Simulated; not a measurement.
All-electron atom: Lu IV in [Xe] 4f14. All-electron calculation, scalar-relativistic Kohn-Sham, exchange-only LDA, spin-unpolarised, spherical densities, finite nucleus; Fermi nuclear charge, rms radius 5.37 fm. Program: a radial shooting solver on a logarithmic mesh with Libxc functionals.

Radial electron density D(r) = 4 pi r^2 rho(r):

```
   r/bohr * D(r) (the largest magnitude, 128, reaches the edge; | marks zero)
0.0007063 | *
0.0008222 | *
0.0009572 |  *
 0.001105 |  *
 0.001287 |   *
 0.001498 |    *
 0.001744 |     *
 0.002014 |       *
 0.002345 |         *
  0.00273 |           *
 0.003178 |              *
  0.00367 |                *
 0.004273 |                    *
 0.004974 |                       *
 0.005791 |                           *
 0.006688 |                              *
 0.007785 |                                  *
 0.009063 |                                     *
  0.01055 |                                       *
  0.01219 |                                        *
  0.01419 |                                        *
  0.01651 |                                       *
  0.01923 |                                      *
  0.02238 |                                    *
  0.02585 |                                    *
  0.03009 |                                     *
  0.03503 |                                        *
  0.04078 |                                             *
   0.0471 |                                                  *
  0.05483 |                                                      *
  0.06383 |                                                      *
  0.07431 |                                                   *
  0.08582 |                                              *
  0.09991 |                                          *
   0.1163 |                                          *
   0.1354 |                                             *
   0.1564 |                                                 *
    0.182 |                                                *
   0.2119 |                                         *
   0.2467 |                               *
   0.2849 |                         *
   0.3317 |                        *
   0.3862 |                          *
   0.4496 |                            *
   0.5233 |                          *
   0.6044 |                    *
   0.7036 |              *
   0.8191 |          *
   0.9536 |       *
    1.101 |     *
    1.282 |    *
    1.493 |  *
    1.738 | *
    2.007 |*
    2.336 *
     2.72 *
    3.166 *
    3.656 *
    4.257 *
    4.955 *
```

D(r) has 4 maxima, at r = 0.0132, 0.0594, 0.165, 0.446 bohr, and minima at 0.0252, 0.108, 0.316 bohr, inside which lie 1.91, 11.12, 29.79 electrons.

Run time: the calculation behind this took 0.18 s (wall time) on one thread (processor not recorded).
